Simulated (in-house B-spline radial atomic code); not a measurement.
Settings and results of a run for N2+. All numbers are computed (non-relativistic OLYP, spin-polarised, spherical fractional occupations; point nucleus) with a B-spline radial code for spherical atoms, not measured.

Command:
```bash
python run_scf.py task.json out
```
Settings:
```
Z                7
configuration    [He] 2s2 2p1
hamiltonian      nr
method           optx,lyp
spin_polarised   True
```

Output (hartree, bohr):
```
 radial grid: 40 intervals, B-splines of order 8, outer radius 14.8148 bohr

 iter        energy (Eh)    residual
    1         -52.312206    1.59e-01
    2         -52.916412    3.69e-02
    3         -52.941341    1.48e-02
    4         -52.945293    6.06e-03
    5         -52.945947    1.39e-03
    6         -52.945990    8.87e-05
    7         -52.945990    7.70e-06
    8         -52.945990    1.08e-06
    9         -52.945990    1.90e-08

 total energy                       -52.94599
 kinetic                              52.8340
 electron-nucleus                   -118.3305
 Hartree                              18.3538
 exchange-correlation                 -5.8033

 orbital      occ     eigenvalue          <r>       <r^2>       <1/r>     <1/r^3>       r_max
 1s up      1.000       -15.5906     0.229227   0.0710377     6.64366           -      0.1485
 1s down    1.000       -15.5691      0.22871   0.0706556     6.65325           -      0.1484
 2s up      1.000        -1.8511      1.16107      1.5949     1.24479           -      0.9535
 2s down    1.000        -1.7537      1.18462     1.66547     1.21734           -      0.9644
 2p up      1.000        -1.4147      1.13117     1.58254     1.14531     4.69446      0.8632

 Slater integrals (Eh)
   F0(2s up,2s up)               0.780047
   F0(2s up,2s down)             0.772514
   F0(2s up,2p up)               0.790605
   G1(2s up,2p up)               0.484722
   F0(2s down,2s down)           0.765172
   F0(2s down,2p up)             0.782606
   F0(2p up,2p up)               0.808927
   F2(2p up,2p up)               0.378042
```

Time and hardware: a run of the calculation behind this took 0.07 s of wall time on one thread (processor not recorded).
